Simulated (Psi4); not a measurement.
H3BrSiTe (SMILES [SiH3][Te]Br), singlet, geometry from GFN2-xTB (core potentials on Te).

The Psi4 input:
```
memory 2 GB

molecule {
0 1
Te    0.07855953    0.22450175    0.88448646
Br   -0.06449679   -1.43504795   -0.97954237
Si   -0.10219257    2.20151615   -0.64649943
H    -0.05243634    3.30772752    0.29722046
H    -1.36328247    2.17888634   -1.37759506
H     1.01870667    2.24474749   -1.57794636
}

set {
  basis def2-svpd
}

energy('r2scan')
print_variables()
```

### Question
What does this run give for the total energy, dipole moment, nuclear repulsion energy, number of basis functions?

### Answer

| Quantity | Result |
|---|---|
| total energy | -3133.1697 Eh |
| dipole moment | 1.92 D |
| nuclear repulsion energy | 360.6875 Eh |
| number of basis functions | 124 |
